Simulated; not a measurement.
Valence configurations of Cm III (all share [Rn]). Method: scalar-relativistic Kohn-Sham, r2SCAN, spin-polarised, spherical densities, finite nucleus; open shells are filled with parallel spins first (spin-orbit coupling, left out, can overturn this in heavy ions); meta-GGA in the generalised Kohn-Sham scheme; Fermi nuclear charge, rms radius 5.8153 fm; computed with a radial shooting solver on a logarithmic mesh with Libxc functionals. Energies are relative to 5f8; eigenvalues in eV for spin up.

| valence | E (eV) | moment (Bohr magnetons) | e(5f) | e(6d) | e(7p) | e(7s) |
|---|---|---|---|---|---|---|
| 5f7.5 7s0.5 | -0.120 | 7 | -21.153 | - | - | -15.924 |
| 5f8 | 0.000 | 6 | -18.228 | - | - | - |
| 5f7 7s1 | 0.209 | 8 | -24.178 | - | - | -17.273 |
| 5f7 6d1 | 1.175 | 8 | -22.450 | -14.968 | - | - |
| 5f7 7p1 | 5.869 | 8 | -25.637 | - | -12.264 | - |
| 5f6 6d1 7s1 | 9.538 | 8 | -28.299 | -17.806 | - | -18.307 |
| 5f6 6d2 | 9.888 | 8 | -26.435 | -16.588 | - | - |
| 5f6 7s2 | 11.150 | 6 | -30.282 | - | - | -18.579 |
| 5f6 7s1 7p1 | 15.630 | 8 | -31.545 | - | -13.567 | -19.999 |
| 5f6 7p2 | 21.912 | 8 | -32.918 | - | -14.218 | - |

NIST lists [Rn] 5f8 as the ground configuration; this level of theory puts 5f7.5 7s0.5 lower, by 0.120 eV. The energies are those of spherical high-spin densities, not of single terms.

Timing: 10 timed runs behind this needed 0.35 to 0.43 s of wall time each (median 0.38 s), on one thread (processor not recorded).
